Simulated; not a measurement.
One composition, many first guesses: Sn2H4. Multiplicity 1 throughout.

A. two intended bridges, folded
B. direct bond, ends staggered
C. two monomers face to face
D. two intended bridges, planar ring
E. three ligands on one centre, atom Sn1
F. direct bond, ends eclipsed
G. trans-bent

Question: Which start leads to the lowest structure found with PBE-D3(BJ)/def2-TZVP with def2 ECPs, restricted?

Answer: A and D (final structure: network as at the start; three-dimensional, 7 bonds (2 H with 2 neighbours, 2 Sn with 4 neighbours); C2v).

|  | first stationary point | final structure | point group | ΔE (kcal/mol) |
|---|---|---|---|---|
| A | minimum | network as at the start; three-dimensional, 7 bonds (2 H with 2 neighbours, 2 Sn with 4 neighbours) | C2v | 0.0 |
| B | first-order saddle (D2h; mode on H; against the end: Sn–Sn 2.57 against 2.71 Å; sorted bond angles differing by up to 13°; H–Sn–Sn–H torsions 0/180° against 63/180°) | network as at the start; three-dimensional, 5 bonds (2 Sn with 3 neighbours) | C2h | 7.8 |
| C | first-order saddle (D2h; mode on H; against the end: Sn–Sn 2.57 against 2.71 Å; sorted bond angles differing by up to 13°; H–Sn–Sn–H torsions 0/180° against 63/180°) | three-dimensional, 5 bonds (2 Sn with 3 neighbours) | C2h | 7.8 |
| D | saddle of order 4 (D2h; mode on H; against the end: Sn–Sn 3.09 against 3.18 Å; sorted bond angles differing by up to 92°; H–Sn–H–Sn torsions 0/180° against 4/86°) | network as at the start; three-dimensional, 7 bonds (2 H with 2 neighbours, 2 Sn with 4 neighbours) | C2v | 0.0 |
| E | first-order saddle (Cs; mode on H; against the end: another conformation, H–Sn–Sn–H torsions 0/123° against 59/180°) | network as at the start; three-dimensional, 5 bonds (1 Sn with 2 neighbours, 1 Sn with 4 neighbours) [SnH][SnH3] | Cs | 5.6 |
| F | first-order saddle (D2h; mode on H; against the end: Sn–Sn 2.57 against 2.71 Å; sorted bond angles differing by up to 13°; H–Sn–Sn–H torsions 0/180° against 63/180°) | network as at the start; three-dimensional, 5 bonds (2 Sn with 3 neighbours) | C2h | 7.8 |
| G | minimum | network as at the start; three-dimensional, 5 bonds (2 Sn with 3 neighbours) | C2h | 7.8 |

A symmetric start tends to keep its symmetry and may stop on a saddle point; such points were followed down their imaginary modes. ΔE is the electronic energy of the final structure above the lowest one found. Bonds are judged by distance (1.2 times the sum of covalent radii, 1.32 for bridging hydrogen, 1.5 where pieces are held stiffly; atoms across a flat four-ring of two O, N, S or halogen bridges, and doubly bridged s-block atoms, are not joined). A few starts can't show that the lowest structure is among them.
Spin–orbit coupling is left out, which matters for heavy atoms.
